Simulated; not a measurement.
Reactions of C2H8NP (`CN(C)P`).

Computed with an electronic-structure code on PBE0-D4/def2-TZVP structures; ΔE is electronic, products minus reactants. CCSD(T)/CBS adds triple-zeta CCSD(T) − MP2 to the extrapolated MP2 energy (def2 sets, frozen cores). This one scheme is used for every species, atoms too. No spin–orbit coupling; open shells (•) take unrestricted orbitals. Spin–orbit coupling would lower the free atoms: a little for C. Elements past krypton have def2 core potentials. For Te outer-core shells are correlated without core-valence functions, so the limit isn't a true one: a few kJ/mol of doubt a bond, and 10 to 20 or more in all where bonds break to atoms. Each species was taken in one conformer, which may not be the lowest.

| reaction | CCSD(T)/CBS(def2) (kJ/mol) |
| --- | --- |
| `CN(C)P` → 2 C• + 8 H• + N• + P• | 4159 |
| `CN(C)P` + `C[Si](C)(C)Cl` → `C[Si](C)(P)Cl` + `CN(C)C` | 26 |
| `CN(C)P` + `CO[SiH](N)Cl` → `CN[SiH](Cl)OC` + `CNP` | 19 |
| `CN(C)P` + H₂Te → `P[TeH]` + `CNC` | ? |
| `CN(C)P` + `O[B](F)[AlH][F]` → `[F][AlH][PH2]` + `CN(C)B(O)F` | ? |
| `CN(C)P` + CH₃SH → `CSP` + `CNC` | -25 |
| `CN(C)P` → PH₃ + `C=NC` | 94 |
| `CN(C)P` + `[OH][AlH2]` → `[AlH2][O]P` + `CNC` | ? |
| `CN(C)P` + `C#CBCO` → `C#CBP` + `CN(C)CO` | -16 |
| `CN(C)P` + `C=C(O)S` → `C=C(O)SC` + `CNP` | -17 |

**Question.** Fill in the missing values. (Best estimate.)

**Answer.** The program gave: `CN(C)P` + H₂Te → `P[TeH]` + `CNC`: -49.2 kJ/mol; `CN(C)P` + `O[B](F)[AlH][F]` → `[F][AlH][PH2]` + `CN(C)B(O)F`: -197.8 kJ/mol; `CN(C)P` + `[OH][AlH2]` → `[AlH2][O]P` + `CNC`: -3.5 kJ/mol.

Largest T1 diagnostic: 0.017, for `C#CBP`.

Wall-clock times of runs on species here (3 to 14 atoms): PBE0-D4/def2-TZVP relaxation (24 runs), 1.4 to 87 s each on 2 to 4 threads, plus one NVIDIA H100 GPU for 2 of the runs; PBE0-D4/def2-TZVP vibrational analysis (22 runs), 1.5 s to 4.7 min each on 2 to 4 threads, plus one NVIDIA H100 GPU for one of the runs. They ran on various AMD EPYC, Arm Neoverse and Intel Xeon processors (where recorded). Some hosts and some GPUs were shared with other jobs. The program was a development build.
